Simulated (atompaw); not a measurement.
**Building the PAW (atompaw) potential for argon (PBEsol, scalar-relativistic).**

Ar (Z = 18), PAW, made with atompaw 4.2.0.5 (PBEsol, scalar-relativistic). Core [Ne], reference 3s2 3p4 (charge +2). Waves: 3s (bound): rc 0.45 bohr; 3s channel at -0.95 Ry: rc 1.30 bohr; 3p (bound): rc 1.30 bohr; 3p channel at 0.25 Ry: rc 1.30 bohr. Local part: bessel scheme, radius 1.20 bohr. Core correction: smooth core density matched at 1.15 bohr. Augmentation charge: besselshape compensation charge, radius 1.05 bohr; PAW radius 1.30 bohr; waves and projectors: modrrkj vanderbiltortho.

All-electron outer shells of the reference configuration (PBEsol, scalar-relativistic, ld1.x):

| shell | level (eV) | outermost node (bohr) | outermost maximum (bohr) |
| --- | --- | --- | --- |
| 3s | -50.44 | 0.51 | 1.14 |
| 3p | -35.36 | 0.48 | 1.23 |

(1) Does this generation succeed?

Results:

(1) No. atompaw 4.2.0.5 stopped with "atompaw: The overlap operator has at least one negative eigenvalue!": the overlap operator built from these waves and projectors is not positive definite. The 3s radius of 0.45 bohr lies inside the outermost node of the all-electron wave at 0.51 bohr.

The atompaw run behind this lasted 0.5 s of wall time on one thread (processor not recorded).
